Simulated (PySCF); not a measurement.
Levels along the 31-electron series

One electron added to the closed shell [Ar] 3d10 4s2: EOM-EA-CCSD calculated with PySCF 2.14, two-component X2C-1e with screened spin-orbit coupling, each ion in its own even-tempered basis, [Ar] frozen, the virtual space cut to natural spinors and corrected at second order; no Breit or QED terms. Binding energy of 4p1/2 and energies of the other levels above it, in eV.

| ion | 4p1/2 binding | 4p3/2 − 4p1/2 | NIST ionisation energy |
| --- | --- | --- | --- |
| Ra(57+) | 3764.2 | 249.08 | 3762 ± 6 (t) |
| Ac(58+) | 3894.4 | 264.75 | 3893 ± 6 (t) |
| Th(59+) | 4027.3 | 281.25 | 4025 ± 7 (t) |
| Pa(60+) | 4163.0 | 298.61 | 4161 ± 10 (t) |
| Cm(65+) | 4884.8 | 399.85 | 4880 ± 30 (t) |
| Bk(66+) | 5038.6 | 423.64 | 5040 ± 40 (t) |
| Cf(67+) | 5195.2 | 448.31 | 5190 ± 40 (t) |
| Fm(69+) | 5518.1 | 501.51 | 5510 ± 50 (t) |
| Md(70+) | 5685.0 | 530.52 | 5680 ± 60 (t) |

**Question.** Estimate the missing row, Es(68+).

**Answer.** The calculation gives 4p1/2 binding 5355.0; 4p3/2 − 4p1/2 474.25. The NIST ionisation energy is 5350 ± 50 (t).

Each ion has its own basis, which adds noise of up to about 0.1 % of the binding energies along the series.

The 4p interval goes from 249.1 to 530.5 eV, as Z to the power 5.49; a hydrogen-like ion gives 4, and the power is higher where the screened charge Z − σ still grows faster than Z or where Zα is large.

NIST values marked (s) are semi-empirical, (t) theoretical.

Run times: 9 of the runs behind this (PySCF) took 12 to 19 s of wall time each (median 12 s), on one thread of various Arm Neoverse processors. The hosts were shared, so the times are rough. Work shared with other runs, such as the integrals, isn't counted.
